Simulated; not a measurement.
Reactions of C₂H₈FInOSi (`CO[SiH2][CH](F)[InH2]`).

Isolated molecules relaxed with PBE0-D4/def2-TZVP; ΔE leaves out vibrations. CCSD(T)/CBS is the MP2 limit (def2-TZVPP, def2-QZVPP) plus CCSD(T) − MP2 in def2-TZVPP, frozen cores. This one scheme is used for every species. Functionals use def2-TZVPP. Elements past krypton have def2 core potentials. For In outer-core shells are correlated without core-valence functions, which leaves a few kJ/mol of doubt a bond. Each species was taken in one conformer, which may not be the lowest. Close contacts that the SMILES don't draw, and that count in the energies: In···O 2.47 Å in `CO[SiH2][CH](F)[InH2]`.

| reaction | ωB97X-V (kcal/mol) |
| --- | --- |
| `CO[SiH2][CH](F)[InH2]` + `O[SiH](O)F` → `CO[SiH2][Si](O)(O)F` + `F[CH2][InH2]` | 9.4 |
| `CO[SiH2][CH](F)[InH2]` + `OB(F)F` → `CO[SiH2]B(O)F` + `F[CH](F)[InH2]` | 54.7 |
| `CO[SiH2][CH](F)[InH2]` + `FCS` → `CO[SiH2]CS` + `F[CH](F)[InH2]` | -0.8 |
| `CO[SiH2][CH](F)[InH2]` + `CO[SiH2]S` → `CO[SiH2]S[SiH2]OC` + `F[CH2][InH2]` | -11.4 |
| `CO[SiH2][CH](F)[InH2]` + CH₃OH → `CO[SiH2]OC` + `F[CH2][InH2]` | -21.0 |

Question: Give the CCSD(T)/CBS values in the same order. (Estimate.)

Answer: the program gave: 12.7, 60.5, 1.8, -9.6, -18.8 kcal/mol.

Largest T1 diagnostic: 0.014, for `F[CH](F)[InH2]`.

Wall-clock times of runs on species here: PBE0-D4/def2-TZVP vibrational analysis (10 runs), 20 s to 3.5 min each. They ran on 2 to 4 threads of various AMD EPYC, Arm Neoverse and Intel Xeon processors (where recorded), plus one NVIDIA H100 GPU for 2 of the runs. Some shared hosts and GPUs; development build.
